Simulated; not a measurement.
`CS[SiH](F)[SiH3]` + H₂ → `F[SiH2][SiH3]` + CH₃SH  (hydrogenolysis of the Si–S bond)

Gas-phase electronic energies from the program, PBE0-D4/def2-TZVP geometries. CCSD(T)/CBS adds triple-zeta CCSD(T) − MP2 to the extrapolated MP2 energy (def2 sets, frozen cores). This one scheme is used for every species. Functionals use def2-TZVPP. B3LYP here is the variant with VWN-RPA as its local correlation; programs differ in this. One conformer a species, not always the lowest.

`CS[SiH](F)[SiH3]`:

Z-matrix (Å, degrees):
```
C
S 1 1.818
H 1 1.089 2 106.7
H 1 1.089 2 110.8 3 118.7
H 1 1.089 2 110.8 3 -118.7
Si 2 2.109 1 101.2 3 -171.8
Si 6 2.341 2 107.1 1 167.1
F 6 1.608 2 112.0 1 -72.4
H 6 1.487 2 108.8 1 43.2
H 7 1.486 6 110.1 2 48.0
H 7 1.487 6 109.0 2 -71.9
H 7 1.487 6 110.0 2 168.5
```

H₂:

Z-matrix (Å, degrees):
```
H
H 1 0.746
```

`F[SiH2][SiH3]`:

Cartesian coordinates in Å:
```
F 0.530 1.181 1.862
Si 0.894 0.102 0.729
Si -0.900 -0.123 -0.760
H 2.118 0.574 0.031
H 1.194 -1.185 1.411
H -2.118 -0.596 -0.050
H -0.523 -1.126 -1.794
H -1.195 1.172 -1.428
```

CH₃SH:

```xyz
6

C     0.067    0.131   -0.469
S    -0.793    0.109    1.119
H     1.066    0.556   -0.377
H    -0.523    0.770   -1.125
H     0.120   -0.864   -0.909
H     0.063   -0.701    1.760
```

```json
{"level": "PBE-D4", "ΔE (kJ/mol)": "59.8", "difference from CCSD(T)/CBS": "7.3"}
{"level": "ωB97X-V", "ΔE (kJ/mol)": "47.7", "difference from CCSD(T)/CBS": "-4.8"}
{"level": "ωB97M-V", "ΔE (kJ/mol)": "50.9", "difference from CCSD(T)/CBS": "-1.6"}
{"level": "PBE", "ΔE (kJ/mol)": "50.3", "difference from CCSD(T)/CBS": "-2.2"}
{"level": "r2SCAN", "ΔE (kJ/mol)": "55.6", "difference from CCSD(T)/CBS": "3.1"}
{"level": "PBE0", "ΔE (kJ/mol)": "46.1", "difference from CCSD(T)/CBS": "-6.4"}
{"level": "B3LYP", "ΔE (kJ/mol)": "36.5", "difference from CCSD(T)/CBS": "-16.0"}
{"level": "HF/def2-TZVPP", "ΔE (kJ/mol)": "19.2", "difference from CCSD(T)/CBS": "-33.3"}
{"level": "HF/def2-QZVPP", "ΔE (kJ/mol)": "18.6", "difference from CCSD(T)/CBS": "-33.9"}
{"level": "HF/CBS(def2)", "ΔE (kJ/mol)": "18.5", "difference from CCSD(T)/CBS": "-34.0"}
{"level": "CCSD(T)/CBS", "ΔE (kJ/mol)": "52.5", "difference from CCSD(T)/CBS": "0"}
```

Largest T1 diagnostic among the species: 0.012.

The D4 term adds +15.3 kJ/mol with B3LYP and +8.5 kJ/mol with PBE0; it sums over pairs of atoms, weighted by their polarisabilities, and B3LYP, whose exchange is more repulsive, gets the larger term. From PBE to PBE0 (25 % exact exchange), in def2-TZVPP and without D4, ΔE moves by −4.2 kJ/mol. In def2-TZVPP, CCSD(T) changes the Hartree–Fock value by +27.5 kJ/mol (the triples alone add +7.1 kJ/mol) and MP2 changes it by +37.9 kJ/mol.

CCSD(T)/CBS has its own doubt, a few kJ/mol and more with outer-core shells, so smaller differences from it don't rank the levels.

Wall-clock times of runs on species here (2 to 12 atoms): B97M-V/def2-TZVPP single point (3 runs), 0.15 to 4.1 s each; PBE0-D4/def2-TZVPP single point (4 runs), 0.05 to 8 s each; wB97M-V/def2-TZVPP single point (4 runs), 0.15 to 9.5 s each; PBE0-D4/def2-TZVP relaxation (4 runs), 0.15 to 52 s each; CCSD(T)/def2-TZVPP single point (4 runs), 0.1 s to 2.3 min each; MP2/def2-QZVPP single point (2 runs), 8.5 to 42 s each. They ran on 2 to 4 threads of Intel Xeon 6975P-C or Intel Xeon Platinum 8488C (where recorded). Some hosts were shared, so the times are rough. The program was a development build.
